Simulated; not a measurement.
RhCl diphenylporphyrin (C32H20ClN4Rh). Charge 0, multiplicity 1. Geometry PBE-D4/def2-SVP, basis def2-TZVP.

```xyz
58

C     0.1454    5.3043   -5.7076
C    -0.0675    5.7199   -4.3837
C    -0.0965    4.7764   -3.3457
C     0.0874    3.4064   -3.6209
C     0.3004    2.9965   -4.9521
C     0.3291    3.9412   -5.9892
C     0.0569    2.4007   -2.5138
C     1.2676    2.0895   -1.8742
C     2.5481    2.6739   -2.2168
C     3.4800    2.1033   -1.3890
C     2.7733    1.1728   -0.5387
N     1.4246    1.1923   -0.8347
C     3.3744    0.3808    0.4393
C     2.7256   -0.5156    1.2884
C     3.3842   -1.3077    2.3018
C     2.4150   -2.0628    2.9100
C     1.1599   -1.7340    2.2656
N     1.3691   -0.7737    1.2939
C    -0.0761   -2.3147    2.5928
C    -0.1028   -3.3381    3.6836
C     0.0786   -4.7035    3.3863
C     0.0533   -5.6621    4.4108
C    -0.1535   -5.2669    5.7420
C    -0.3350   -3.9084    6.0455
C    -0.3098   -2.9489    5.0222
C    -1.2882   -1.9973    1.9588
C    -2.5650   -2.5982    2.2862
C    -3.4923   -2.0480    1.4397
C    -2.7874   -1.1097    0.5965
N    -1.4503   -1.0774    0.9401
C    -3.3817   -0.3483   -0.4096
C    -2.7395    0.5773   -1.2318
C    -3.3958    1.3599   -2.2541
C    -2.4311    2.1354   -2.8434
C    -1.1802    1.8250   -2.1819
N    -1.3947    0.8879   -1.1890
H     0.1681    6.0448   -6.5217
H    -0.2121    6.7873   -4.1563
H    -0.2631    5.0972   -2.3060
H     0.4438    1.9268   -5.1672
H     0.4965    3.6093   -7.0253
H     2.6978    3.4273   -2.9972
H     4.5595    2.2903   -1.3452
H     4.4634    0.4753    0.5551
H     4.4594   -1.2777    2.5142
H     2.5239   -2.7848    3.7261
H     0.2405   -5.0078    2.3411
H     0.1963   -6.7258    4.1664
H    -0.1733   -6.0194    6.5451
H    -0.4976   -3.5922    7.0874
H    -0.4517   -1.8824    5.2550
H    -2.7160   -3.3471    3.0707
H    -4.5685   -2.2497    1.3825
H    -4.4607   -0.4877   -0.5664
H    -4.4674    1.3141   -2.4815
H    -2.5404    2.8604   -3.6566
Rh    0.0031   -0.0141   -0.0129
Cl    0.3726   -1.6725   -1.5344
```

```json
{"run": "A", "HOMO (eV)": "-5.07", "LUMO (eV)": "-3.73"}
{"run": "B", "HOMO (eV)": "-5.31", "LUMO (eV)": "-3.67"}
{"run": "C", "HOMO (eV)": "-5.00", "LUMO (eV)": "-3.63"}
{"run": "D", "HOMO (eV)": "-5.82", "LUMO (eV)": "-2.81"}
```

In the def2 sets Rh takes a core potential; there is no spin–orbit coupling. Single mean-field runs in def2-TZVP are fitted with def2-universal-jkfit.

Question: The runs used PBE, PBE0, r2SCAN, revPBE. Estimate which is which.

Answer: A PBE (0 % exact exchange); B r2SCAN (0 % exact exchange); C revPBE (0 % exact exchange); D PBE0 (25 % exact exchange). Exact exchange lowers occupied and raises empty levels; among semilocal functionals meta-GGAs tend to open the gap a little, and such runs are hard to tell apart. The gap grows from 1.34 eV (PBE) to 3.00 eV (PBE0). The restricted singlet is unstable towards broken spin symmetry in Hartree–Fock (as tested in another run); at PBE-D4/def2-TZVP, r2SCAN-D4/def2-TZVP, revPBE-D4/def2-TZVP, PBE0-D4/def2-TZVP this wasn't settled.

Wall-clock times with 58 atoms in the input: PBE0-D4/def2-TZVP single point, 7.5 s; r2SCAN-D4/def2-TZVP single point, 8.5 s; PBE-D4/def2-TZVP single point, 9 s; revPBE-D4/def2-TZVP single point, 10 s. They ran on one NVIDIA H100 GPU, with 4 threads of AMD EPYC 7R13. Launch command: `dft run in.yaml --threads 4 --pin off --events-out ev --progress --plain --max-ram 46080MiB --backend cuda --devices 0, --max-vram 37GiB`. Each time covers all that its run computed. The hosts and some GPUs were shared, so the times are rough. The program was a development build.
